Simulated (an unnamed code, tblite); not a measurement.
Spin states of WCp(CF3)(CO)3 (C9H5F3O3W), formally d⁴, each relaxed with PBE-D4/def2-SVP in the unnamed code. Electronic energies in the gas phase.

In the def2 sets W takes a core potential; there is no spin–orbit coupling. The xTB rows come from tblite. Correlated methods freeze 15 core orbitals; core or outer-core shells of W are correlated, in sets that lack core-valence functions.

Singlet geometry (Cs within 0.1 Å):

```tsv
atom	x (Å)	y (Å)	z (Å)
W1	-0.067	-0.391	0.303
C2	-0.045	1.724	1.316
C3	-1.354	1.517	0.749
C4	-1.212	1.456	-0.677
C5	0.175	1.626	-0.986
C6	0.898	1.790	0.237
H7	0.187	1.842	2.381
H8	-2.297	1.451	1.305
H9	-2.019	1.314	-1.406
H10	0.613	1.612	-1.991
H11	1.980	1.946	0.328
C12	0.869	-1.227	-1.597
F13	1.089	-2.566	-1.631
F14	2.083	-0.638	-1.851
F15	0.094	-0.943	-2.695
C16	-1.368	-1.781	-0.328
O17	-2.179	-2.531	-0.695
C18	-0.645	-1.292	1.997
O19	-0.986	-1.802	2.988
C20	1.597	-1.319	0.929
O21	2.585	-1.790	1.324
```

Triplet geometry:

```xyz
21

W    -0.6144    0.0338   -0.1177
C     0.3540    0.6639    1.9785
C     0.6020    1.7319    1.0527
C     1.5081    1.2409    0.0534
C     1.8747   -0.0944    0.4002
C     1.1101   -0.4762    1.5430
H    -0.2935    0.7120    2.8617
H     0.1783    2.7417    1.1026
H     1.8977    1.8097   -0.8001
H     2.5352   -0.7484   -0.1768
H     1.1400   -1.4565    2.0347
C     0.3767   -1.4299   -1.5740
F    -0.5947   -1.9279   -2.4121
F     0.9667   -2.5342   -1.0074
F     1.3307   -0.8915   -2.4040
C    -1.1704    0.8874   -1.8725
O    -1.4709    1.4473   -2.8464
C    -2.2715    1.0257    0.5973
O    -3.3600    1.4268    0.7689
C    -1.7334   -1.6151    0.2633
O    -2.3654   -2.5468    0.5549
```

Only these spin states were relaxed. A quintet, which d4 allows, wasn't run and may lie lower.

Second-order perturbation terms are unreliable where d shells bring near-degenerate states, and here MP2/def2-SVP lies more than 0.4 eV from the median of the functionals without such a term.

| level | triplet − singlet (kcal/mol) | lowest of these | remarks |
| --- | --- | --- | --- |
| GFN1-xTB | 47.3 | singlet | – |
| HF/def2-SVP | 42.5 | singlet | test for broken spin undecided (singlet) |
| PBE-D4/def2-SVP | 52.4 | singlet | – |

**Question.** Estimate the rows for GFN2-xTB, PBE0-D4/def2-SVP, MP2/def2-SVP.

**Answer.** 
```csv
level,triplet − singlet (kcal/mol),lowest of these,remarks
GFN2-xTB,43.6,singlet,–
PBE0-D4/def2-SVP,53.8,singlet,–
MP2/def2-SVP,69.3,singlet,test for broken spin undecided (singlet)
```

The xTB methods have no spin-polarisation term.

**Question.** How do the metal–ligand distances follow the spin state?

**Answer.** 
| state | donor atoms | mean metal–ligand distance (Å) | range (Å) | Mulliken spin on the metal (PBE0) |
| --- | --- | --- | --- | --- |
| singlet | 9 | 2.240 | 2.00–2.41 | 0 |
| triplet | 9 | 2.293 | 2.03–2.55 | 1.06 |

⟨S²⟩ at PBE0-D4/def2-SVP: singlet 0.00 (pure 0.00), triplet 2.01 (pure 2.00).

Wall-clock times with 21 atoms in the input: PBE-D4/def2-SVP single point in the unnamed code (2 runs), 7.5 to 15 s each on 4 threads; PBE0-D4/def2-SVP single point in the unnamed code (2 runs), 14 to 16 s each on 4 threads; MP2/def2-SVP single point in the unnamed code (2 runs), 13 to 36 s each on 4 threads; PBE-D4/def2-SVP relaxation in the unnamed code (2 runs), 41 to 99 s each on 4 threads. They ran on Arm Neoverse V1. The times give a sense of scale, and aren't a controlled comparison. The hosts were shared with other jobs. The unnamed code was a development build.
